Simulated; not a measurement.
Species: Po10+. Configuration: [Xe] 4f14 5d6.

Calculated with a radial shooting solver on a logarithmic mesh with Libxc functionals: non-relativistic Kohn-Sham, TPSS, spin-polarised, spherical densities, point nucleus; open shells are filled with parallel spins first (spin-orbit coupling, left out, can overturn this in heavy ions); meta-GGA in the generalised Kohn-Sham scheme; relativity is left out, which matters for an element this heavy.

Energy parts (hartree):
part                       energy
total                 -20651.7840
kinetic                20647.4651
electron-nucleus      -48678.7885
Hartree                 7750.5391
exchange-correlation    -370.9996

Orbitals (lengths in bohr, moments of r in powers of bohr; r(max) is where P^2 peaks):
1s down: occ. 1; eigenvalue (hartree) -3060.718; r(max) 0.01196; <r^2> 0.0004333
1s up: occ. 1; eigenvalue (hartree) -3060.717; r(max) 0.01196; <r^2> 0.0004333
2s up: occ. 1; eigenvalue (hartree) -523.7261; r(max) 0.06485; <r^2> 0.006706
2s down: occ. 1; eigenvalue (hartree) -523.7013; r(max) 0.06485; <r^2> 0.006706
2p up: occ. 3; eigenvalue (hartree) -504.9180; r(max) 0.05027; <r^2> 0.004940
2p down: occ. 3; eigenvalue (hartree) -504.8997; r(max) 0.05027; <r^2> 0.004939
3s up: occ. 1; eigenvalue (hartree) -130.8309; r(max) 0.1764; <r^2> 0.04104
3s down: occ. 1; eigenvalue (hartree) -130.8233; r(max) 0.1763; <r^2> 0.04103
3p up: occ. 3; eigenvalue (hartree) -121.8541; r(max) 0.1656; <r^2> 0.03765
3p down: occ. 3; eigenvalue (hartree) -121.8454; r(max) 0.1656; <r^2> 0.03765
3d up: occ. 5; eigenvalue (hartree) -105.1649; r(max) 0.1298; <r^2> 0.02880
3d down: occ. 5; eigenvalue (hartree) -105.1472; r(max) 0.1298; <r^2> 0.02880
4s up: occ. 1; eigenvalue (hartree) -34.38229; r(max) 0.3897; <r^2> 0.1913
4s down: occ. 1; eigenvalue (hartree) -34.36911; r(max) 0.3898; <r^2> 0.1913
4p up: occ. 3; eigenvalue (hartree) -30.39077; r(max) 0.3877; <r^2> 0.1945
4p down: occ. 3; eigenvalue (hartree) -30.37500; r(max) 0.3878; <r^2> 0.1945
4d up: occ. 5; eigenvalue (hartree) -23.02736; r(max) 0.3778; <r^2> 0.1995
4d down: occ. 5; eigenvalue (hartree) -23.00496; r(max) 0.3779; <r^2> 0.1993
4f up: occ. 7; eigenvalue (hartree) -13.01095; r(max) 0.3300; <r^2> 0.2072
4f down: occ. 7; eigenvalue (hartree) -12.98184; r(max) 0.3301; <r^2> 0.2061
5s up: occ. 1; eigenvalue (hartree) -10.65542; r(max) 0.8305; <r^2> 0.8618
5s down: occ. 1; eigenvalue (hartree) -10.49954; r(max) 0.8274; <r^2> 0.8579
5p up: occ. 3; eigenvalue (hartree) -9.22008; r(max) 0.8640; <r^2> 0.9538
5p down: occ. 3; eigenvalue (hartree) -9.05831; r(max) 0.8607; <r^2> 0.9517
5d up: occ. 5; eigenvalue (hartree) -6.75882; r(max) 0.9488; <r^2> 1.217
5d down: occ. 1; eigenvalue (hartree) -6.59537; r(max) 0.9482; <r^2> 1.226
6s up: occ. 0; eigenvalue (hartree) -4.71014; r(max) 1.669; <r^2> 3.243
6s down: occ. 0; eigenvalue (hartree) -4.63906; r(max) 1.683; <r^2> 3.292
6p up: occ. 0; eigenvalue (hartree) -4.19362; r(max) 1.787; <r^2> 3.708
6p down: occ. 0; eigenvalue (hartree) -4.13170; r(max) 1.798; <r^2> 3.760

The highest occupied level is 5d down at -179.47 eV. For comparison, the ionisation energy in NIST's Atomic Spectra Database is 186 eV (theoretical). In exact Kohn-Sham theory the highest level is minus the ionisation energy; the functional's error, spin-orbit coupling or QED terms that a run lacks, the filling of open shells and the uncertainty of a tabulated value can all part the two. Spin moment in Bohr magnetons: 4.

Time and hardware: the run behind this took 0.2 s of wall time on one thread (processor not recorded).
